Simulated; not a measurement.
Reactions of FH$_{4}$NOSi (`N[SiH](O)F`).

Program: an electronic-structure code. Geometries: PBE0-D4/def2-TZVP. ΔE: electronic, gas phase. CBS: MP2 limit from def2 TZ/QZ plus the TZ coupled-cluster correction, frozen cores. This one scheme is used for every species, atoms too. Functionals use def2-TZVPP. No spin–orbit coupling; open shells (•) take unrestricted orbitals. Spin–orbit coupling would lower the free atoms: a little for F. def2 core potentials past Kr. For I outer-core shells are correlated without core-valence functions, so the limit isn't a true one: a few kJ/mol of doubt a bond, and 10 to 20 or more in all where bonds break to atoms. Each species was taken in one conformer, which may not be the lowest.

| reaction | r2SCAN-D4 (kcal/mol) | CCSD(T)/CBS(def2) (kcal/mol) |
| --- | --- | --- |
| `N[SiH](O)F` + `S[SiH2]Cl` → `O[SiH](F)S[SiH2]Cl` + NH₃ | -0.2 | 0.4 |
| `N[SiH](O)F` + CH₃OH → `CO[SiH](N)F` + H₂O | 0.3 | -0.5 |
| `N[SiH](O)F` + F• → `N[Si](O)F`• + H–F | -41.1 | -39.6 |
| `N[SiH](O)F` + PH₃ → `N[SiH](F)P` + H₂O | 22.5 | 22.3 |
| `N[SiH](O)F` + `N[SiH2]N` → `N[SiH2]N[SiH](N)O` + H–F | 18.0 | 16.7 |
| `N[SiH](O)F` + `OB(F)[SiH2][SiH3]` → `N[SiH](F)[SiH2][SiH3]` + `OB(O)F` | -6.2 | -5.1 |
| `N[SiH](O)F` + HI → `O[SiH](F)I` + NH₃ | -3.8 | -3.7 |
| `N[SiH](O)F` + `C=CCOCF` → `C=C[Si](N)(O)F` + `COCF` | -8.1 | -7.6 |
| `N[SiH](O)F` + `N[SiH](O)Cl` → `N[Si@H](Cl)O[Si@@H](N)O` + H–F | 7.8 | 6.0 |
| `N[SiH](O)F` + CH₃NH₂ → `CN[SiH](N)O` + H–F | 22.7 | 21.3 |

Largest T1 diagnostic: 0.014, for `OB(F)[SiH2][SiH3]`.

Wall times of runs on species here (2 to 15 atoms): PBE0-D4/def2-TZVPP single point (25 runs), 0.15 to 7 s each on 2 to 4 threads, plus one NVIDIA H100 GPU for 3 of the runs; PBE0-D4/def2-TZVP vibrational analysis (18 runs), 0.8 s to 3.8 min each on 2 to 4 threads. They ran on various AMD EPYC, Arm Neoverse and Intel Xeon processors (where recorded). Some hosts and some GPUs were shared, so the times are rough. The program was a development build.
